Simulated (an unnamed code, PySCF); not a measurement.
C₃H₁₄Si₃, SMILES C[SiH2]CC[SiH2][SiH3].

The structure is a stationary point at B3LYP-D3(BJ)/def2-SVP. The structure was generated by enumeration, and PubChem lists no compound with its InChIKey, so it may never have been made. One conformer was computed; it need not be the lowest.

Vertical ionisation energy (IE) and electron affinity (EA) in eV. Rows of orbital energies are one-electron estimates. Where ΔSCF, EOM or ADC give a negative EA the extra electron is unbound and the value depends on the basis.

```json
[
 {"level": "−ε(HOMO), −ε(LUMO), CAM-B3LYP/def2-TZVP (PySCF)", "IE": "9.03", "EA": "-1.05"},
 {"level": "−ε(HOMO), −ε(LUMO), PBE/def2-TZVP (PySCF)", "IE": "6.57", "EA": "0.78"},
 {"level": "ΔSCF, PBE0/def2-SVPD (unnamed code), final states of multiplicity 2 and 2", "IE": "9.39", "EA": "-1.28"},
 {"level": "ΔSCF, PBE/def2-SVPD (unnamed code), final states of multiplicity 2 and 2", "IE": "9.02", "EA": "-1.05"}
]
```

### Question
What vertical singlet–triplet gap does ΔSCF give with PBE0/def2-SVPD (unnamed code) and with PBE/def2-SVPD (unnamed code)? (Estimate from the structure and the level; the computed values follow.)

### Answer
6.08 and 5.71 eV (triplet above singlet where positive).
